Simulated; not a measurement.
Reactions of C$_{2}$H$_{8}$BClSi (`CB(C)[SiH2]Cl`).

Computed with an electronic-structure code on PBE0-D4/def2-TZVP structures; ΔE is electronic, products minus reactants. CBS: MP2 limit from def2 TZ/QZ plus the TZ coupled-cluster correction, frozen cores. This one scheme is used for every species. DFT in def2-TZVPP. Elements past krypton have def2 core potentials. For Cd, Ga, Ge outer-core shells are correlated without core-valence functions, which leaves a few kJ/mol of doubt a bond. Scalar relativity is left out up to krypton. Each species was taken in one conformer, which may not be the lowest.

| reaction | ωB97M-V (kJ/mol) | B2PLYP (kJ/mol) | CCSD/CBS(def2) (kJ/mol) | r2SCAN-D4 (kJ/mol) | CCSD(T)/CBS(def2) (kJ/mol) |
| --- | --- | --- | --- | --- | --- |
| `CB(C)[SiH2]Cl` + `[GaH3]` → `CB[SiH2]Cl` + `[CH3][GaH2]` | 24 | 18 | 16 | 25 | 17 |
| `CB(C)[SiH2]Cl` + `N[SiH]` → `CB(N)[SiH2]Cl` + `C[SiH]` | -7 | -8 | -9 | -4 | -9 |
| `CB(C)[SiH2]Cl` + `[SiH3]SS` → `SS[SiH2]Cl` + `CB(C)[SiH3]` | -1 | -1 | -1 | -2 | -2 |
| `CB(C)[SiH2]Cl` + GeH₄ → `C[B](C)[GeH3]` + `[SiH3]Cl` | -5 | -7 | -9 | -3 | -9 |
| `CB(C)[SiH2]Cl` + `S[SiH](Cl)Cl` → `Cl[SiH2]S[SiH](Cl)Cl` + `CBC` | -81 | -77 | -78 | -77 | -80 |
| `CB(C)[SiH2]Cl` + `OC1(F)BC1` → `FC1([SiH2]Cl)BC1` + `CB(C)O` | -221 | -222 | -221 | -216 | -222 |
| `CB(C)[SiH2]Cl` + `[OH][Cd][OH]` → `CB[SiH2]Cl` + `C[O][Cd][OH]` | 121 | 114 | 122 | 121 | 123 |
| `CB(C)[SiH2]Cl` + `O[SiH2]S` → `O[SiH2]S[SiH2]Cl` + `CBC` | -85 | -82 | -82 | -82 | -83 |
| `CB(C)[SiH2]Cl` + `C=CSC` → `CSB(C)C` + `C=C[SiH2]Cl` | -149 | -148 | -149 | -142 | -150 |
| `CB(C)[SiH2]Cl` + `[CH3][Zn][NH2]` → `[CH3][Zn][SiH2]Cl` + `CB(C)N` | -156 | -153 | -148 | -150 | -147 |

Largest T1 diagnostic: 0.017, for `C[O][Cd][OH]`.

Wall times of runs on species here (4 to 14 atoms): PBE0-D4/def2-TZVPP single point (29 runs), 0.5 to 8.5 s each on 2 to 4 threads, plus one NVIDIA H100 GPU for one of the runs; PBE0-D4/def2-TZVP vibrational analysis (24 runs), 11 s to 5.2 min each on 2 to 4 threads. They ran on various AMD EPYC, Arm Neoverse and Intel Xeon processors (where recorded). Some hosts and some GPUs were shared, and the program was a development build.
